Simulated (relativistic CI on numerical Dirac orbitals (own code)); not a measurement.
# Radial parameters of Bh XLIX

Calculated at this level of theory: Dirac-Coulomb-Breit CI, separate exchange-only KLI orbitals for each configuration, model QED (radiative potential, 1s self-energy scaled to tabulated hydrogen-like ionisation energies), unscaled Slater integrals (own radial code, finite nucleus).

Slater integrals F^k, G^k are unscaled and averaged over j, outside the closed core [Ar] 3d10; ζ comes from projecting the Hamiltonian with its Breit term on Σ l·s of the shell.

- 4s²4p⁶4d¹⁰4f¹³: ζ(4f) = 67110 cm⁻¹; <r>(4f) = 0.2577, <r^2>(4f) = 0.07579 (bohr units).
- 4s²4p⁶4d⁹4f¹⁴: ζ(4d) = 326460 cm⁻¹; <r>(4d) = 0.2746, <r^2>(4d) = 0.08646 (bohr units).
- 4s²4p⁶4d¹⁰4f¹²5s: F^2(4f,4f) = 411860, F^4(4f,4f) = 269260, F^6(4f,4f) = 197170, ζ(4f) = 67984, G^3(4f,5s) = 59567 cm⁻¹; <r>(4f) = 0.2564, <r^2>(4f) = 0.07504, <r>(5s) = 0.4485, <r^2>(5s) = 0.2249 (bohr units).

Averages of the first 10 configurations, taken without configuration mixing, which lowers the lowest level and can move excited configurations by several eV; other configurations of the list can lie among them:

```tsv
Configuration	Parity	States	Average energy above the lowest level (eV)
4s²4p⁶4d¹⁰4f¹³	odd	14	12.6
4s²4p⁶4d⁹4f¹⁴	even	10	523.8
4s²4p⁶4d¹⁰4f¹²5s	even	182	398.8
4s²4p⁶4d¹⁰4f¹¹5s²	odd	364	801.4
4s²4p⁶4d¹⁰4f¹²5p	odd	546	644.2
4s²4p⁵4d¹⁰4f¹⁴	odd	6	1128.9
4s²4p⁶4d¹⁰4f¹¹5s5p	even	4368	1042.5
4s²4p⁶4d⁹4f¹³5s	odd	280	906.1
4s²4p⁶4d¹⁰4f¹²5d	even	910	893.6
4s²4p⁶4d⁹4f¹²5s²	even	910	1304.7
```

The calculation behind this took 1.7 s (wall time) on one thread (processor not recorded).
